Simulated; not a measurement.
Am4+, 91 electrons, occupied as [Rn] 5f5.

All-electron calculation, scalar-relativistic Kohn-Sham, r2SCAN, spin-unpolarised, spherical densities, finite nucleus; meta-GGA in the generalised Kohn-Sham scheme; Fermi nuclear charge, rms radius 5.9048 fm. Program: a radial shooting solver on a logarithmic mesh with Libxc functionals.

Energy parts (hartree):
total: -30366.8216
kinetic: 36161.7585
electron-nucleus: -77134.0019
Hartree: 11104.3831
exchange-correlation: -498.9614

Orbitals (lengths in bohr, moments of r in powers of bohr; r(90%) holds 90 % of the orbital's charge):
orbital  occ.  eigenvalue (hartree)      <r^2>  r(90%)
1s          2             -4615.096  0.0002390  0.0242
2s          2             -876.3971   0.003553  0.0854
2p          6             -720.3268   0.003232  0.0840
3s          2             -225.3743    0.02273   0.207
3p          6             -182.2352    0.02469   0.218
3d         10             -146.4530    0.02065   0.206
4s          2             -60.03820     0.1042   0.434
4p          6             -45.91570     0.1224   0.474
4d         10             -32.23859     0.1332   0.503
4f         14             -18.00315     0.1300   0.515
5s          2             -14.80010     0.4398   0.884
5p          6             -10.37111     0.5590    1.00
5d         10              -5.80445     0.7630    1.19
5f          5              -1.62957      1.663    1.85
6s          2              -3.42939      2.050    1.92
6p          6              -2.30765      2.958    2.32

The highest occupied level is 5f at -44.343 eV. The density falls to 0.001 e/bohr^3 at r = 3.31 bohr. For comparison, the ionisation energy in NIST's Atomic Spectra Database is 50 eV (theoretical). In exact Kohn-Sham theory the highest level is minus the ionisation energy, but local and semilocal functionals leave it too shallow, through self-interaction and a potential that decays too fast; potentials with the right tail come closer.

Beside tabulated values, note that spin-unpolarised runs miss the spin-polarisation part of the exchange energy of open shells, and scalar-relativistic runs lack spin-orbit coupling.

The calculation behind this needed 0.2 s (wall time) on one thread (processor not recorded).
